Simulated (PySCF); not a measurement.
**What settings do to a single point of [Ce(Cp)]2+**

The sound run of [Ce(Cp)]2+ (singlet in the valence; each metal's 4f electrons, 1 of them, lie in its core potential, out of spins and levels) uses PySCF 2.14.0, RKS PBE0, Ce lcecp-1-SVP with ECP47, C def2-SVP, H def2-SVP; non-relativistic Hamiltonian with scalar-relativistic core potentials where named; density fitting; no spin-orbit coupling, grid (50, 194), threshold 1e-8 Eh and 55 cycles, at the relaxed geometry:

```xyz
11

Ce    0.0000    0.0000   -0.7276
C     1.2097    0.0000    1.6152
C     0.3738    1.1505    1.6152
C    -0.9786    0.7110    1.6152
C    -0.9787   -0.7110    1.6152
C     0.3738   -1.1505    1.6152
H     2.3033    0.0000    1.6725
H     0.7117    2.1905    1.6725
H    -1.8634    1.3538    1.6725
H    -1.8634   -1.3538    1.6725
H     0.7117   -2.1905    1.6725
```

There Ce1 has a Mulliken charge of 1.58 e and the dipole about the centre of mass is 3.65 D. Each run below changes one thing and starts from free metal ions and neutral atoms unless it says otherwise; with 55 cycles, smearing, a level shift and second-order steps follow where DIIS fails, and their cycles count. Energy shifts count from the sound run. On f atoms grids over 110 angular points are at least (60, 302).

```json
{"change": "start from a density of up to 30 smeared cycles (not counted)", "outcome": "converged", "cycles": "7", "energy shift (eV)": "0.0000", "largest force component (eV/Å)": "0.01", "charge on Ce1 (e)": "1.58", "dipole about the centre of mass (D)": "3.65"}
{"change": "charge changed by +5, spin kept, limit 87 cycles", "outcome": "refused", "cycles": "–", "energy shift (eV)": "–", "largest force component (eV/Å)": "–", "charge on Ce1 (e)": "–", "dipole about the centre of mass (D)": "–"}
```

(1) One further run converged with energy shift (eV) 17.90, largest force component (eV/Å) 34.98, charge on Ce1 (e) 1.50, dipole about the centre of mass (D) 3.11. Which change was it?
A. grid (30, 86)
B. threshold 1e-06
C. H9 put 1.1 Å from Ce1, limit 59 cycles

(2) And the other changes listed?

Unsound on purpose, so not properties of the compound: H9 put 1.1 Å from Ce1, limit 59 cycles.

Forces carry noise of the integration grid, about 0.01 to 0.03 eV/Å.

An lcecp potential fixes the number of 4f electrons, so in runs with it no electron can move into or out of that shell.

Results:

(1) C.

(2) 
| change | outcome | cycles | energy shift (eV) | largest force component (eV/Å) | charge on Ce1 (e) | dipole about the centre of mass (D) |
| --- | --- | --- | --- | --- | --- | --- |
| grid (30, 86) | converged | 11 | -0.0049 | 0.06 | 1.58 | 3.65 |
| threshold 1e-06 | converged | 8 | 0.0000 | 0.01 | 1.58 | 3.64 |

Cost: 6 of the runs behind this (PySCF; inputs of 11 atoms) took 6.2 to 78 s of wall time each (median 8.5 s), on 2 threads of Arm Neoverse V1. The hosts were shared with other jobs.
